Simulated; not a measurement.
Reactions of C₃H₁₁BSi, SMILES `BC[SiH2]CC`.

Computed with an electronic-structure code on PBE0-D4/def2-TZVP structures; ΔE is electronic, products minus reactants. CCSD(T)/CBS adds triple-zeta CCSD(T) − MP2 to the extrapolated MP2 energy (def2 sets, frozen cores). This one scheme is used for every species. DFT in def2-TZVPP. For Br outer-core shells are correlated without core-valence functions, which leaves a few kJ/mol of doubt a bond. Scalar relativity is left out up to krypton. One conformer a species, not always the lowest. Close contacts that the SMILES don't draw, and that count in the energies: Br···B 2.32 Å in `BCBr`.

| reaction | CCSD(T)/CBS(def2) (kJ/mol) |
| --- | --- |
| `BC[SiH2]CC` + `F[SiH2]P` → `CC[SiH2]P` + `BC[SiH2]F` | -7 |
| `BC[SiH2]CC` + H₂O → `BC[SiH2]O` + ethane | -94 |
| `BC[SiH2]CC` + HBr → `BCBr` + `CC[SiH3]` | ? |
| `BC[SiH2]CC` + HCl → `BC[SiH2]Cl` + ethane | -104 |
| `BC[SiH2]CC` + `F[SiH2][SiH2]Cl` → `CC[SiH2][SiH2]F` + `BC[SiH2]Cl` | ? |
| `BC[SiH2]CC` + `O[SiH2]F` → `BC[SiH](O)F` + `CC[SiH3]` | -6 |
| `BC[SiH2]CC` + `CCCO` → `BOCCC` + `CC[SiH2]C` | -130 |
| `BC[SiH2]CC` + H₂ → `CC[SiH2]C` + BH₃ | 9 |
| `BC[SiH2]CC` + `OCCO` → `BOCCO` + `CC[SiH2]C` | ? |
| `BC[SiH2]CC` → `CB[SiH2]CC` | 38 |

Task: Fill in the missing values. (An estimate is asked.)

Result: Computed: `BC[SiH2]CC` + HBr → `BCBr` + `CC[SiH3]`: +58.8 kJ/mol; `BC[SiH2]CC` + `F[SiH2][SiH2]Cl` → `CC[SiH2][SiH2]F` + `BC[SiH2]Cl`: -4.7 kJ/mol; `BC[SiH2]CC` + `OCCO` → `BOCCO` + `CC[SiH2]C`: -118.9 kJ/mol.

Largest T1 diagnostic: 0.013, for `F[SiH2]P`.

Wall-clock times of runs on species here (2 to 16 atoms): PBE0-D4/def2-TZVPP single point (24 runs), 0.05 to 4.9 s each on 2 to 4 threads; CCSD(T)/def2-TZVPP single point (24 runs), 0.1 s to 21 min each on 2 to 4 threads, plus one NVIDIA H100 GPU for 2 of the runs. They ran on various AMD EPYC, Arm Neoverse and Intel Xeon processors (where recorded). Some hosts and some GPUs were shared, so the times are rough. The program was a development build.
